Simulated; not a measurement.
Reaction (formal exchange of groups at the Si–O bond): `CO[SiH2][SiH2]Cl` + `BC` → `CB[SiH2][SiH2]Cl` + CH₃OH

Program: an electronic-structure code. Geometries: PBE0-D4/def2-TZVP. ΔE: electronic, gas phase. CBS: MP2 limit from def2 TZ/QZ plus the TZ coupled-cluster correction, frozen cores. This one scheme is used for every species. DFT in def2-TZVPP. B3LYP here is the variant with VWN-RPA as its local correlation; programs differ in this. One conformer a species, not always the lowest.

`CO[SiH2][SiH2]Cl`:

```xyz
12

C    -1.702   -0.576    1.499
O    -0.518   -0.631    0.734
Si   -0.068    0.569   -0.297
Si    1.955   -0.098   -1.262
Cl    2.509    1.412   -2.562
H    -2.589   -0.514    0.858
H    -1.699    0.285    2.177
H    -1.767   -1.487    2.095
H     0.106    1.863    0.426
H    -1.098    0.786   -1.354
H     3.042   -0.259   -0.264
H     1.830   -1.351   -2.048
```

`BC`:

Cartesian coordinates in Å:
```
B -0.456 -0.738 0.143
C 0.280 0.603 -0.097
H -0.499 -1.230 1.236
H -0.941 -1.346 -0.768
H 0.342 1.261 0.771
H 1.318 0.289 -0.309
H -0.045 1.161 -0.976
```

`CB[SiH2][SiH2]Cl`:

Z-matrix (Å, degrees):
```
C
B 1 1.548
H 1 1.092 2 114.5
H 1 1.091 2 116.2 3 -130.7
H 1 1.106 2 102.8 3 114.1
Si 2 2.009 1 122.8 3 157.7
H 2 1.200 1 119.4 3 -30.4
Si 6 2.346 2 104.4 1 88.5
H 6 1.491 2 114.8 1 -155.6
H 6 1.491 2 114.9 1 -28.2
Cl 8 2.072 6 108.6 2 -51.6
H 8 1.485 6 113.2 2 -170.3
H 8 1.485 6 111.9 2 66.3
```

CH₃OH:

Z-matrix (Å, degrees):
```
C
O 1 1.409
H 1 1.097 2 112.4
H 1 1.090 2 107.0 3 -118.5
H 1 1.097 2 112.4 3 123.0
H 2 0.959 1 108.5 3 -61.6
```

```json
{"level": "r2SCAN-D4", "ΔE (kJ/mol)": "80.5", "difference from CCSD(T)/CBS": "-6.6"}
{"level": "B3LYP-D4", "ΔE (kJ/mol)": "88.6", "difference from CCSD(T)/CBS": "1.5"}
{"level": "ωB97X-V", "ΔE (kJ/mol)": "88.3", "difference from CCSD(T)/CBS": "1.2"}
{"level": "ωB97M-V", "ΔE (kJ/mol)": "89.4", "difference from CCSD(T)/CBS": "2.3"}
{"level": "B2PLYP", "ΔE (kJ/mol)": "95.1", "difference from CCSD(T)/CBS": "8.0"}
{"level": "PBE", "ΔE (kJ/mol)": "66.8", "difference from CCSD(T)/CBS": "-20.3"}
{"level": "r2SCAN", "ΔE (kJ/mol)": "81.5", "difference from CCSD(T)/CBS": "-5.6"}
{"level": "B3LYP", "ΔE (kJ/mol)": "93.0", "difference from CCSD(T)/CBS": "5.9"}
{"level": "HF/def2-TZVPP", "ΔE (kJ/mol)": "117.5", "difference from CCSD(T)/CBS": "30.4"}
{"level": "MP2/def2-TZVPP", "ΔE (kJ/mol)": "93.7", "difference from CCSD(T)/CBS": "6.6"}
{"level": "SCS-MP2/def2-TZVPP", "ΔE (kJ/mol)": "99.4", "difference from CCSD(T)/CBS": "12.3"}
{"level": "CCSD/def2-TZVPP", "ΔE (kJ/mol)": "91.0", "difference from CCSD(T)/CBS": "3.9"}
{"level": "CCSD(T)/def2-TZVPP", "ΔE (kJ/mol)": "87.0", "difference from CCSD(T)/CBS": "-0.1"}
{"level": "HF/def2-QZVPP", "ΔE (kJ/mol)": "119.5", "difference from CCSD(T)/CBS": "32.4"}
{"level": "SCS-MP2/def2-QZVPP", "ΔE (kJ/mol)": "100.0", "difference from CCSD(T)/CBS": "12.9"}
{"level": "MP2/CBS(def2)", "ΔE (kJ/mol)": "93.8", "difference from CCSD(T)/CBS": "6.7"}
{"level": "CCSD(T)/CBS", "ΔE (kJ/mol)": "87.1", "difference from CCSD(T)/CBS": "0"}
```

Largest T1 diagnostic among the species: 0.012.

In def2-TZVPP, CCSD(T) changes the Hartree–Fock value by −30.6 kJ/mol (the triples alone add −4.1 kJ/mol) and MP2 changes it by −23.8 kJ/mol. From PBE to PBE0 (25 % exact exchange), in def2-TZVPP and without D4, ΔE moves by +7.2 kJ/mol. The D4 term adds −4.4 kJ/mol with B3LYP and −2.8 kJ/mol with PBE0; it sums over pairs of atoms, weighted by their polarisabilities, and B3LYP, whose exchange is more repulsive, gets the larger term.

CCSD(T)/CBS has its own doubt, a few kJ/mol and more with outer-core shells, so smaller differences from it don't rank the levels.

Wall-clock times of runs on species here (6 to 13 atoms): PBE0-D4/def2-TZVPP single point (4 runs), 1.2 to 4.7 s each; r2SCAN-D4/def2-TZVPP single point (4 runs), 1.9 to 6.5 s each; wB97X-V/def2-TZVPP single point (4 runs), 3.7 to 12 s each; PBE0-D4/def2-TZVP relaxation (4 runs), 6 to 80 s each; PBE0-D4/def2-TZVP vibrational analysis (3 runs), 29 s to 3.2 min each; CCSD(T)/def2-TZVPP single point (4 runs), 6.5 s to 4.2 min each. They ran on 2 to 4 threads of Arm Neoverse V1 (where recorded). Some hosts were shared, and the program was a development build.
